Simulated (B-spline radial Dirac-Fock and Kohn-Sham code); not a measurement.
**What relativity does to the binding energies of Np²⁶⁺**

System: neptunium as Np²⁶⁺ in the configuration [Kr] 4d10 4f14 5s2 5p5.

Both columns are ΔSCF binding energies of the configuration average from an atomic code on a B-spline grid: non-relativistic Hartree-Fock with a point nucleus, and Dirac-Fock with a finite nucleus and the Coulomb interaction alone, averaged over the two j levels with weights 2j+1.

```tsv
shell	Hartree-Fock (eV)	Dirac-Fock (eV)	shift (eV)	shift (%)
1s	104031.5	120132.3	+16100.71	+15.48
2s	18781.5	23238.2	+4456.68	+23.73
2p	18174.1	19714.8	+1540.74	+8.48
3s	5299.9	6454.6	+1154.70	+21.79
3p	5003.0	5450.4	+447.42	+8.94
3d	4456.6	4432.5	-24.13	-0.54
4s	1853.3	2175.5	+322.18	+17.38
4d	1456.4	1450.1	-6.33	-0.43
4f	1101.5	1066.8	-34.73	-3.15
5s	847.0	944.0	+96.95	+11.45
5p	784.3	820.3	+35.96	+4.59
```

Relativity binds 1s, 2s, 2p, 3s, 3p, 4s, 5s, 5p more strongly, among those listed most of all 2s in relative terms, and 3d, 4d, 4f more weakly, because the contracted s and p shells screen the nucleus better.

Values without a named source are computed, but for edge energies of neutral atoms, which are taken from tables.
